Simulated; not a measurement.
Reactions of BH$_{8}$NOSi$_{2}$, SMILES `OB([SiH3])N[SiH3]`.

Gas-phase electronic energies from the program, PBE0-D4/def2-TZVP geometries. CBS: MP2 limit from def2 TZ/QZ plus the TZ coupled-cluster correction, frozen cores. This one scheme is used for every species. Functionals use def2-TZVPP. Elements past krypton have def2 core potentials. For Ga, I, Sn outer-core shells are correlated without core-valence functions, which leaves a few kJ/mol of doubt a bond. Scalar relativity is left out up to krypton. One conformer a species, not always the lowest.

```
                                                                            reaction  PBE-D4 (kJ/mol)  r2SCAN-D4 (kJ/mol)  ωB97M-V (kJ/mol)  PBE0-D4 (kJ/mol)
`OB([SiH3])N[SiH3]` + `[OH][Ga]([Cl])[Cl]` → `[SiH3][O][Ga]([Cl])[Cl]` + `OBN[SiH3]`              -92                -112              -120              -104
                                `OB([SiH3])N[SiH3]` + HCl → `[SiH3]Cl` + `OBN[SiH3]`              -99                -113              -118              -107
  `OB([SiH3])N[SiH3]` + `[OH][Sn][O][SiH3]` → `[SiH3][O][Sn][O][SiH3]` + `OBN[SiH3]`             -100                -118              -127              -111
                       `OB([SiH3])N[SiH3]` + `NC(N)O` → `NC(O)N[SiH3]` + `OBN[SiH3]`              -52                 -64               -72               -58
                         `OB([SiH3])N[SiH3]` + `NBCl` → `[SiH3]BN[SiH3]` + `NB(O)Cl`               11                  10                 9                 9
              `OB([SiH3])N[SiH3]` + `[NH2][SnH3]` → `[SiH3][NH][SnH3]` + `OBN[SiH3]`              -58                 -73               -81               -68
                                   `OB([SiH3])N[SiH3]` + H₂ → `OB[SiH3]` + `N[SiH3]`              105                 108               102               103
            `OB([SiH3])N[SiH3]` + `C[S][Sn][OH]` → `C[S][Sn][O][SiH3]` + `OBN[SiH3]`             -105                -124              -130              -116
                         `OB([SiH3])N[SiH3]` + `BCCI` → `OB([SiH3])CI` + `BCN[SiH3]`              135                 144               142               139
```

Q: Give the CCSD(T)/CBS values in the same order. (Best estimate.)

A: Computed: -120, -115, -128, -69, 9, -82, 103, -132, 144 kJ/mol.

Largest T1 diagnostic: 0.016, for `[OH][Sn][O][SiH3]`.

Wall times of runs on species here (2 to 13 atoms): PBE-D4/def2-TZVPP single point (23 runs), 0.1 to 6 s each on 2 to 4 threads, plus one NVIDIA H100 GPU for 2 of the runs; r2SCAN-D4/def2-TZVPP single point (23 runs), 0.2 to 10 s each on 2 to 4 threads, plus one NVIDIA H100 GPU for 2 of the runs; PBE0-D4/def2-TZVP relaxation (23 runs), 0.15 s to 1.9 min each on 2 to 4 threads, plus one NVIDIA H100 GPU for 2 of the runs; PBE0-D4/def2-TZVP vibrational analysis (18 runs), 0.15 s to 3.2 min each on 2 to 4 threads, plus one NVIDIA H100 GPU for one of the runs. They ran on various AMD EPYC, Arm Neoverse and Intel Xeon processors (where recorded). Some hosts and some GPUs were shared with other jobs. The program was a development build.
